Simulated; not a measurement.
The cluster Ga3N4⁻, 7 atoms. Hardware: 4 threads of Arm Neoverse V1 on a shared host.

Correlated methods freeze 31 core orbitals; core or outer-core shells of Ga are correlated, in sets that lack core-valence functions.

(1) How many basis functions does each of these runs have, and roughly what does it cost? RPA@PBE/def2-TZVPD, charge -1 singlet, energy, from earlier orbitals; PBE-D4/def2-TZVPD, charge -1 singlet, energy and forces, from earlier orbitals; BLYP-D4/def2-TZVPD, charge -1 singlet, energy, from earlier orbitals; MP2/def2-TZVPD, charge -1 singlet, energy, from earlier orbitals; HF/def2-TZVPD, charge -1 singlet, energy, from earlier orbitals; r2SCAN-D4/def2-TZVPD, charge -1 singlet, energy, from earlier orbitals; ωB97M-V/def2-TZVPD, charge -1 singlet, energy, from earlier orbitals; PBE0-D4/def2-TZVPD, charge -1 singlet, energy, from earlier orbitals; HF/STO-3G, charge -1 singlet, energy; PBE-D4/def2-SVPD, charge -1 singlet, relaxation, 6 steps.

Answers

(1) Other jobs shared the machine, so times can vary by a factor of up to 3. A dash marks memory too small to be measured apart from the calling script's.

| run | functions | fitting or Cholesky vectors | wall time | peak host memory (GiB) |
| --- | --- | --- | --- | --- |
| HF/STO-3G, charge -1 singlet, energy | 74 | 832 | 1.6 s | – |
| BLYP-D4/def2-TZVPD, charge -1 singlet, energy, from earlier orbitals | 310 | 1844 | 6.5 s | 0.71 |
| PBE-D4/def2-TZVPD, charge -1 singlet, energy and forces, from earlier orbitals | 310 | 1844 | 7 s | 0.71 |
| HF/def2-TZVPD, charge -1 singlet, energy, from earlier orbitals | 310 | 2280 | 9 s | 1.8 |
| r2SCAN-D4/def2-TZVPD, charge -1 singlet, energy, from earlier orbitals | 310 | 1844 | 12 s | 0.76 |
| MP2/def2-TZVPD, charge -1 singlet, energy, from earlier orbitals | 310 | 1982 | 14 s | 1.3 |
| RPA@PBE/def2-TZVPD, charge -1 singlet, energy, from earlier orbitals | 310 | 1982 | 15 s | 1.2 |
| PBE-D4/def2-SVPD, charge -1 singlet, relaxation, 6 steps | 194 | 1945 | 15 s | – |
| PBE0-D4/def2-TZVPD, charge -1 singlet, energy, from earlier orbitals | 310 | 1988 | 17 s | 1.4 |
| ωB97M-V/def2-TZVPD, charge -1 singlet, energy, from earlier orbitals | 310 | 1937 | 29 s | 1.8 |
